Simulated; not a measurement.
A set of 12 reactions (group exchange), with CCSD(T)/CBS values in kJ/mol:

```tsv
reaction	ΔE
`C[CH2][Mg][O][SiH3]` + `[F][AlH][F]` → `C[CH2][Al]([F])[F]` + `[MgH][O][SiH3]`	-18.6
`BC(=O)C(C)F` + `FCC(F)F` → `CC(F)C(F)(F)CF` + `BC=O`	4.3
`O[CH2][Zn][I]` + CH₄ → `[CH3][Zn][CH2]O` + HI	193.8
`CO[SiH2][SiH2]Cl` + `ClCI` → `CO[SiH2]Cl` + `Cl[SiH2]CI`	-202.0
`C=COc1ccccc1` + `[Cl][SnH3]` → `C=[CH][SnH2][Cl]` + `Oc1ccccc1`	-53.8
`CCSCF` + `[NH2][GeH]([OH])[F]` → `[CH3][Ge]([NH2])([OH])[F]` + `CSCF`	-42.5
`FC[S][GaH2]` + CH₄ → `[CH3][GaH2]` + `FCS`	116.5
`O[CH2][InH][OH]` + CH₄ → `[CH3][InH][CH2]O` + H₂O	81.9
`CC([SiH3])CF` + `BC[SiH2]Cl` → `BC([SiH3])[SiH2]Cl` + `CCCF`	-31.5
`NC[CH2][SbH2]` + `C[SiH2]Cl` → `C[SiH](Cl)[SbH2]` + `CCN`	-58.7
`CO[SiH2][SiH2]Cl` + `CBCS` → `CB[SiH2][SiH2]Cl` + `COCS`	178.2
`[OH][Ga]([F])[CH2]Br` + `CC` → `C[CH2][Ga]([OH])[F]` + `CBr`	-0.6
```

Program: an electronic-structure code. Geometries: PBE0-D4/def2-TZVP. ΔE: electronic, gas phase. CCSD(T)/CBS is the MP2 limit (def2-TZVPP, def2-QZVPP) plus CCSD(T) − MP2 in def2-TZVPP, frozen cores. This one scheme is used for every species. Functionals use def2-TZVPP. B3LYP here is the variant with VWN-RPA as its local correlation; programs differ in this. Elements past krypton have def2 core potentials. For Br, Ga, Ge, I, In, Mg, Sb, Sn outer-core shells are correlated without core-valence functions, which leaves a few kJ/mol of doubt a bond. Scalar relativity is left out up to krypton. One conformer a species, not always the lowest. Close contacts that the SMILES don't draw, and that count in the energies: O···B 1.75 Å in `BC(=O)C(C)F`; S···B 2.15 Å in `CBCS`.

(1) Give the mean, mean absolute and largest difference (level minus CCSD(T)/CBS, kJ/mol) for: r2SCAN-D4, PBE0-D4, B3LYP-D4, B2PLYP, PBE, r2SCAN, B3LYP, MP2/def2-TZVPP, SCS-MP2/def2-TZVPP, CCSD(T)/def2-TZVPP, MP2/def2-QZVPP, SCS-MP2/def2-QZVPP, MP2/CBS(def2), CCSD/CBS(def2). (Estimate.)

The largest T1 diagnostic in the set is 0.021, for `BC=O` (customary mark 0.02).

CCSD(T)/CBS is a level of theory with its own doubt, and the functionals carry their triple-zeta basis error, so these figures describe this set and don't rank the functionals.

Results:

(1) Computed: 
```tsv
level	mean	mean absolute	largest
r2SCAN-D4	1.5	5.9	16.0
PBE0-D4	0.5	7.0	14.3
B3LYP-D4	1.5	6.1	15.9
B2PLYP	1.9	3.4	10.2
PBE	2.0	9.4	27.1
r2SCAN	1.6	5.8	15.2
B3LYP	2.4	6.3	15.2
MP2/def2-TZVPP	0.3	4.3	13.7
SCS-MP2/def2-TZVPP	0.8	3.6	-8.1
CCSD(T)/def2-TZVPP	-0.7	3.5	-12.1
MP2/def2-QZVPP	0.8	3.8	15.6
SCS-MP2/def2-QZVPP	1.2	2.5	9.4
MP2/CBS(def2)	1.1	4.5	15.9
CCSD/CBS(def2)	-0.4	1.2	3.8
```

Wall times of runs on species here (2 to 17 atoms): PBE0-D4/def2-TZVPP single point (45 runs), 0.2 to 12 s each on 2 to 4 threads, plus one NVIDIA H100 GPU for 3 of the runs; B3LYP-D4/def2-TZVPP single point (45 runs), 0.25 to 12 s each on 2 to 4 threads, plus one NVIDIA H100 GPU for 3 of the runs; PBE0-D4/def2-TZVP relaxation (45 runs), 0.8 s to 3 min each on 2 to 4 threads, plus one NVIDIA H100 GPU for 3 of the runs; PBE0-D4/def2-TZVP vibrational analysis (36 runs), 0.8 s to 3.7 min each on 2 to 4 threads, plus one NVIDIA H100 GPU for one of the runs. They ran on various AMD EPYC, Arm Neoverse and Intel Xeon processors (where recorded). Some hosts and some GPUs were shared, so the times are rough. The program was a development build.
